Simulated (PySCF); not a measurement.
Correlation energy of Rf²⁺ (rutherfordium, charge +2)

Starting occupation: [Rn] 5f14 7s2. All numbers are calculated (PySCF 2.14, X2C-1e with screened-nucleus spin-orbit coupling, Gaussian nucleus, in dyall-v2z with one added diffuse shell each of s, p, d, f type (27s24p17d13f, 275 functions)). Frozen: [Xe] 4f14 5d10; 24 electrons correlated; the 234 highest virtual spinors left out.

MP2 pair energies summed by pair of shells (mhartree):

```tsv
pair	energy	share (%)
5f5/2-5f7/2	-105.96	18.2
5f7/2-5f7/2	-66.60	11.4
6p3/2-6p3/2	-48.55	8.3
5f7/2-6p3/2	-48.13	8.3
5f5/2-6p3/2	-40.33	6.9
6p1/2-6p3/2	-38.16	6.5
5f5/2-5f5/2	-36.00	6.2
6p3/2-7s1/2	-35.87	6.2
5f7/2-6p1/2	-27.64	4.7
7s1/2-7s1/2	-20.34	3.5
5f5/2-6p1/2	-16.48	2.8
5f7/2-6s1/2	-16.48	2.8
6p3/2-6s1/2	-16.13	2.8
5f5/2-6s1/2	-12.62	2.2
5f7/2-7s1/2	-12.41	2.1
6p1/2-7s1/2	-10.34	1.8
6p1/2-6p1/2	-8.58	1.5
5f5/2-7s1/2	-8.48	1.5
6p1/2-6s1/2	-7.07	1.2
6s1/2-6s1/2	-3.96	0.7
6s1/2-7s1/2	-2.53	0.4
```

Total MP2 correlation energy: -582.66 mhartree.

The virtual space was cut to 104 spinors, which keep -559.90 of the -582.66 mhartree of MP2 correlation.

```tsv
level	correlation energy (mhartree)
CCSD	-517.41
```

Diagnostics: T1 = 0.0070, largest double amplitude 0.077.

Q: Is a single reference adequate?

A: Mostly. T1 lies below 0.03, but a double amplitude of this size points to a near-degeneracy that CCSD handles and MP2 describes poorly.

The coupled-cluster values are those of the cut space; adding the MP2 remainder, -22.76 mhartree, estimates the full space.

This basis was not built for core-valence correlation, so the inner-shell part is incomplete.

Of two timed runs behind this, the shorter took 52 s of wall time and the longer 3.7 min, on 8 threads of Intel Xeon Platinum 8259CL. The hosts were shared with other jobs, which can slow a run. Work shared with other runs, such as the integrals, isn't counted.
